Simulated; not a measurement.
Results of a calculation; reference values are marked as such.
Kinetic energies: the exact non-interacting value of the Kohn-Sham orbitals and orbital-free approximations, as 100 (|E| - |E exact|)/|E exact|, negative where the magnitude is too small. Species: Cl2+ [Ne] 3s2 3p3; Re [Xe] 4f14 5d5 6s2; Lr2+ [Rn] 5f14 7s1; Pb4+ [Xe] 4f14 5d10. Level of theory: non-relativistic Kohn-Sham, exchange-only B88, spin-polarised, spherical densities, point nucleus (a radial shooting solver on a logarithmic mesh with Libxc functionals). Every spin shell is full or empty, so the densities are truly spherical. Functionals are evaluated on that one density, not self-consistently.

functional          Cl2+       Re     Lr2+     Pb4+
exact (hartree)  458.212  15785.0  33557.7  19521.1
Thomas-Fermi       -7.18    -4.75    -4.24    -4.58
von Weizsacker    -40.15   -63.80   -67.50   -64.89
TF + vW           +52.67   +31.46   +28.26   +30.54
LC94               +0.17    -0.02    +0.04    +0.02
Perdew 92          -0.51    -0.72    -0.62    -0.67
Pearson            -1.50    -0.89    -0.76    -0.83
DePristo-Kress     +0.08    -0.23    -0.19    -0.19
Ernzerhof          +0.08    -0.51    -0.45    -0.47

Time and hardware: 4 timed runs behind this needed 0.18 to 0.51 s of wall time each, on one thread (processor not recorded).
